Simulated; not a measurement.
Reactions of C2H8GaN (`C[N](C)[GaH2]`).

Program: an electronic-structure code. Geometries: PBE0-D4/def2-TZVP. ΔE: electronic, gas phase. CCSD(T)/CBS is the MP2 limit (def2-TZVPP, def2-QZVPP) plus CCSD(T) − MP2 in def2-TZVPP, frozen cores. This one scheme is used for every species, atoms too. DFT in def2-TZVPP. No spin–orbit coupling; open shells (•) take unrestricted orbitals. Spin–orbit coupling would lower the free atoms: a little for C; clearly for Ga. Elements past krypton have def2 core potentials. For Ga, In outer-core shells are correlated without core-valence functions, so the limit isn't a true one: a few kJ/mol of doubt a bond, and 10 to 20 or more in all where bonds break to atoms. Scalar relativity is left out up to krypton. One conformer a species, not always the lowest. Close contacts that the SMILES don't draw, and that count in the energies: Ga···S 2.53 Å in `S[PH][GaH2]`.

```json
{"reaction": "`C[N](C)[GaH2]` + NH₃ → `[NH2][GaH2]` + `CNC`", "ωB97X-V (kcal/mol)": "-0.1"}
{"reaction": "`C[N](C)[GaH2]` + `C[Si]O` → `CO[Si]C` + `C[NH][GaH2]`", "ωB97X-V (kcal/mol)": "6.0"}
{"reaction": "`C[N](C)[GaH2]` → `[GaH2]`• + `C[N]C`•", "ωB97X-V (kcal/mol)": "86.0"}
{"reaction": "`C[N](C)[GaH2]` + CH₃OH → `C[O][GaH2]` + `CNC`", "ωB97X-V (kcal/mol)": "-3.7"}
{"reaction": "`C[N](C)[GaH2]` → 2 C• + Ga• + 8 H• + N•", "ωB97X-V (kcal/mol)": "973.6"}
{"reaction": "`C[N](C)[GaH2]` + `BS[SiH2]C` → `C[SiH2][S][GaH2]` + `BN(C)C`", "ωB97X-V (kcal/mol)": "-29.0"}
{"reaction": "`C[N](C)[GaH2]` + HCl → `[Cl][GaH2]` + `CNC`", "ωB97X-V (kcal/mol)": "-18.8"}
{"reaction": "`C[N](C)[GaH2]` → `[CH2]` (triplet) + `C[NH][GaH2]`", "ωB97X-V (kcal/mol)": "100.5"}
{"reaction": "`C[N](C)[GaH2]` + `PS` → `S[PH][GaH2]` + `CNC`", "ωB97X-V (kcal/mol)": "-0.3"}
{"reaction": "`C[N](C)[GaH2]` + `[CH3][In]([OH])[Cl]` → `C[O][In]([CH3])[Cl]` + `C[NH][GaH2]`", "ωB97X-V (kcal/mol)": "5.6"}
```

Q: Give the CCSD(T)/CBS values in the same order. (An estimate is asked.)

A: the program gave: 1.3, 7.2, 91.6, -1.6, 971.2, -28.8, -16.2, 97.9, -1.1, 6.7 kcal/mol.

Largest T1 diagnostic: 0.015, for `C[O][GaH2]`.

Wall times of runs on species here (2 to 12 atoms): PBE0-D4/def2-TZVPP single point (21 runs), 0.2 to 6.5 s each on 2 to 4 threads; PBE0-D4/def2-TZVP relaxation (21 runs), 0.65 s to 2.4 min each on 2 to 4 threads, plus one NVIDIA H100 GPU for one of the runs; MP2/def2-QZVPP single point (10 runs), 4.8 to 55 s each on 2 to 4 threads, plus one NVIDIA H100 GPU for one of the runs; PBE0-D4/def2-TZVP vibrational analysis (19 runs), 1.5 s to 5 min each on 2 to 4 threads, plus one NVIDIA H100 GPU for one of the runs. They ran on various AMD EPYC, Arm Neoverse and Intel Xeon processors (where recorded). Some hosts and some GPUs were shared with other jobs. The program was a development build.
